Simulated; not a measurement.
The numbers below are computed, except where a source is named.
Dispersion coefficients C6 (hartree bohr^6) between ground-configuration atoms and ions, from the Casimir-Polder integral (3/pi) of alpha_A(iw) alpha_B(iw). Code: a radial shooting solver on a logarithmic mesh with Libxc functionals. Model: scalar-relativistic Kohn-Sham, LDA (Slater exchange, Perdew-Wang correlation), spin-polarised, spherical densities, finite nucleus; open shells are filled with parallel spins first (spin-orbit coupling, left out, can overturn this in heavy ions); Fermi nuclear charge, rms radius of each element as measured or else 0.836 A^(1/3) + 0.57 fm. Response by self-consistent Sternheimer equations with the Hartree and adiabatic LDA kernel, the relativistic mass of each level held fixed and spin-orbit coupling left out. For heavy and open-shell atoms this level of theory can miss by tens of per cent.

\begin{tabular}{lrrrr}
C6 & Er & Sg2+ & Xe+ & W2+ \\ \hline
Er & 1885 &  &  &  \\
Sg2+ & 485.4 & 178.4 &  &  \\
Xe+ & 442.6 & 167.5 & 158.4 &  \\
W2+ & 320.1 & 121.4 & 114.1 & 82.96 \\
\end{tabular}

Static polarisabilities (bohr^3): Er ([Xe] 4f12 6s2) 134.7, Sg2+ ([Rn] 5f14 6d3 7s1) 21.18, Xe+ ([Kr] 4d10 5s2 5p5) 18.20, W2+ ([Xe] 4f14 5d4) 13.64. The combination rule 2 Ca Cb / ((alpha_b/alpha_a) Ca + (alpha_a/alpha_b) Cb) gives 470.0 for Sg2+-Er, against 485.4 from the integral.

Run times: 4 timed runs behind this took 2.4 to 4.3 s of wall time each, on one thread (processor not recorded).
